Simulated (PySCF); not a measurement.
The multiplicity is imposed and other spin states were not computed.

Cartesian coordinates (Å):
```xyz
8

Zn    -0.4486    -0.1631    -0.2719
O     -0.2850     1.6142    -0.3125
C     -1.3730     2.5085    -0.3356
H     -2.0319     2.3948    -1.2333
H     -0.9797     3.5517    -0.3607
H     -2.0338     2.4391     0.5654
S     -0.4248    -2.3357    -0.2481
H     -0.4098    -2.3724     1.1172
```
Charge 0, spin multiplicity 1.

**Question.** What is the computed charge on the central atom (meta-Löwdin), HOMO–LUMO gap, dipole moment, HOMO, LUMO, total energy and charge on the central atom (Mulliken) (TPSSh-D3(BJ)/def2-TZVP // BP86-D3(BJ)/def2-SVP (PySCF 2.14.0))?

**Answer.** 
charge on the central atom (meta-Löwdin): 1.19 e
HOMO–LUMO gap: 5.31 eV
dipole moment: 1.25 D
HOMO: -6.73 eV
LUMO: -1.42 eV
total energy: -2293.4390 Ha
charge on the central atom (Mulliken): 0.48 e
